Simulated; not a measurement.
No2+, 100 electrons, occupied as [Rn] 5f13 7s1 (not the ground configuration). All-electron calculation, Dirac Kohn-Sham, PBE, spin-unpolarised, spherical densities, finite nucleus; open shells are shared between the two j in proportion to 2j + 1; Fermi nuclear charge, rms radius 5.9 fm (estimated from 0.836 A^(1/3) + 0.57 fm). Program: a radial shooting solver on a logarithmic mesh with Libxc functionals.

Unscreened Slater integrals over Kohn-Sham orbitals (hartree). Large and small components are both included.

integral,value
"F0(7s1/2,7s1/2)",0.29668
"F0(7s1/2,5f7/2)",0.37437
"G3(7s1/2,5f7/2)",0.021266
"F0(7s1/2,5f5/2)",0.37541
"G3(7s1/2,5f5/2)",0.019970
"F0(7s1/2,6p3/2)",0.35692
"G1(7s1/2,6p3/2)",0.051287
"F0(5f7/2,5f7/2)",0.88580
"F2(5f7/2,5f7/2)",0.43719
"F4(5f7/2,5f7/2)",0.28518
"F6(5f7/2,5f7/2)",0.20939
"F0(5f7/2,5f5/2)",0.89970
"F2(5f7/2,5f5/2)",0.44451
"F4(5f7/2,5f5/2)",0.29020
"G2(5f7/2,5f5/2)",0.44366
"G4(5f7/2,5f5/2)",0.28975
"G6(5f7/2,5f5/2)",0.21287
"F0(5f7/2,6p3/2)",0.65487
"F2(5f7/2,6p3/2)",0.27145
"G2(5f7/2,6p3/2)",0.16223
"G4(5f7/2,6p3/2)",0.12127
"F0(5f5/2,5f5/2)",0.91422
"F2(5f5/2,5f5/2)",0.45260
"F4(5f5/2,5f5/2)",0.29585
"F0(5f5/2,6p3/2)",0.65987
"F2(5f5/2,6p3/2)",0.26783
"G2(5f5/2,6p3/2)",0.15327
"G4(5f5/2,6p3/2)",0.11563
"F0(6p3/2,6p3/2)",0.56586
"F2(6p3/2,6p3/2)",0.30902

Timing: the calculation behind this needed 0.22 s of wall time on one thread (processor not recorded).
